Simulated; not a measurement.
Values are calculated unless marked as measured or tabulated.
All-electron atom: Ds in [Rn] 5f14 6d9 7s1 (a chosen configuration; the ground configuration is not known). Code: a radial shooting solver on a logarithmic mesh with Libxc functionals. Model: scalar-relativistic Kohn-Sham, BLYP, spin-polarised, spherical densities, finite nucleus; open shells are filled with parallel spins first (spin-orbit coupling, left out, can overturn this in heavy ions); Fermi nuclear charge, rms radius 6.05 fm (estimated from 0.836 A^(1/3) + 0.57 fm).

Normalised radial functions P(r) = r R(r), r in bohr:

| r | 5f down | 6p down | 6d up |
|---|---|---|---|
| 0.002559 | 0.0000 | 0.0224 | 0.0003 |
| 0.003003 | 0.0000 | 0.0282 | 0.0004 |
| 0.003524 | 0.0000 | 0.0355 | 0.0006 |
| 0.004102 | 0.0000 | 0.0440 | 0.0009 |
| 0.004814 | 0.0000 | 0.0549 | 0.0013 |
| 0.005604 | 0.0001 | 0.0673 | 0.0019 |
| 0.006577 | 0.0001 | 0.0828 | 0.0028 |
| 0.007718 | 0.0002 | 0.1009 | 0.0042 |
| 0.008985 | 0.0004 | 0.1204 | 0.0061 |
| 0.01054 | 0.0006 | 0.1429 | 0.0090 |
| 0.01227 | 0.0011 | 0.1653 | 0.0129 |
| 0.0144 | 0.0018 | 0.1885 | 0.0187 |
| 0.0169 | 0.0032 | 0.2088 | 0.0267 |
| 0.01968 | 0.0054 | 0.2220 | 0.0369 |
| 0.02309 | 0.0091 | 0.2254 | 0.0511 |
| 0.02688 | 0.0149 | 0.2139 | 0.0683 |
| 0.03155 | 0.0246 | 0.1812 | 0.0904 |
| 0.03673 | 0.0390 | 0.1274 | 0.1146 |
| 0.0431 | 0.0621 | 0.0463 | 0.1418 |
| 0.05058 | 0.0967 | -0.0546 | 0.1674 |
| 0.05888 | 0.1434 | -0.1568 | 0.1851 |
| 0.0691 | 0.2105 | -0.2502 | 0.1900 |
| 0.08044 | 0.2930 | -0.3005 | 0.1742 |
| 0.0944 | 0.3980 | -0.2868 | 0.1296 |
| 0.1108 | 0.5140 | -0.1891 | 0.0545 |
| 0.129 | 0.6200 | -0.0258 | -0.0390 |
| 0.1513 | 0.7034 | 0.1814 | -0.1438 |
| 0.1762 | 0.7277 | 0.3488 | -0.2242 |
| 0.2068 | 0.6646 | 0.4178 | -0.2578 |
| 0.2407 | 0.4996 | 0.3320 | -0.2189 |
| 0.2825 | 0.2134 | 0.0861 | -0.0993 |
| 0.3315 | -0.1617 | -0.2405 | 0.0758 |
| 0.3859 | -0.5493 | -0.5023 | 0.2453 |
| 0.4528 | -0.9190 | -0.5963 | 0.3637 |
| 0.5272 | -1.1690 | -0.4492 | 0.3713 |
| 0.6186 | -1.2826 | -0.0777 | 0.2513 |
| 0.726 | -1.2403 | 0.3926 | 0.0255 |
| 0.8452 | -1.0875 | 0.7890 | -0.2348 |
| 0.9918 | -0.8606 | 1.0401 | -0.4941 |
| 1.155 | -0.6315 | 1.0832 | -0.6791 |
| 1.355 | -0.4160 | 0.9556 | -0.7832 |
| 1.59 | -0.2490 | 0.7285 | -0.7947 |
| 1.851 | -0.1394 | 0.4969 | -0.7375 |
| 2.172 | -0.0682 | 0.2919 | -0.6319 |
| 2.529 | -0.0310 | 0.1552 | -0.5122 |
| 2.968 | -0.0119 | 0.0692 | -0.3857 |
| 3.455 | -0.0042 | 0.0276 | -0.2776 |
| 4.054 | -0.0012 | 0.0088 | -0.1839 |
| 4.758 | -0.0003 | 0.0023 | -0.1132 |
| 5.539 | -0.0001 | 0.0005 | -0.0659 |
| 6.5 | 0.0000 | 0.0001 | -0.0339 |
| 7.567 | 0.0000 | 0.0000 | -0.0162 |
| 8.88 | 0.0000 | 0.0000 | -0.0066 |

5f down: eigenvalue -55.392 eV, 1 radial node at r = 0.310 bohr, <r> = 0.752 bohr, 90 % of the charge inside 1.14 bohr. 6p down: eigenvalue -52.288 eV, 4 radial nodes at r = 0.0465, 0.132, 0.295, 0.636 bohr, <r> = 1.23 bohr, 90 % of the charge inside 1.76 bohr. 6d up: eigenvalue -5.940 eV, 3 radial nodes at r = 0.121, 0.310, 0.737 bohr, <r> = 1.95 bohr, 90 % of the charge inside 3.03 bohr.

The run behind this took 0.49 s on one thread (processor not recorded).
